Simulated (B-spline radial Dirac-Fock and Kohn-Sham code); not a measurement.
These are calculated numbers from a radial atomic solver; the model is Dirac-Fock ΔSCF + Breit + QED. Free neutral atoms.

Question: Order these X-ray lines by photon energy, lowest first.
A. Cf Kβ3
B. Cm Kβ3
C. U Kα1
D. Am Kβ3
E. Lr Kα1
F. Cm Kβ2'

Answer: C (98425.3 eV), D (119220.5 eV), B (122282.7 eV), F (127016.0 eV), A (128581.0 eV), E (130599.2 eV).
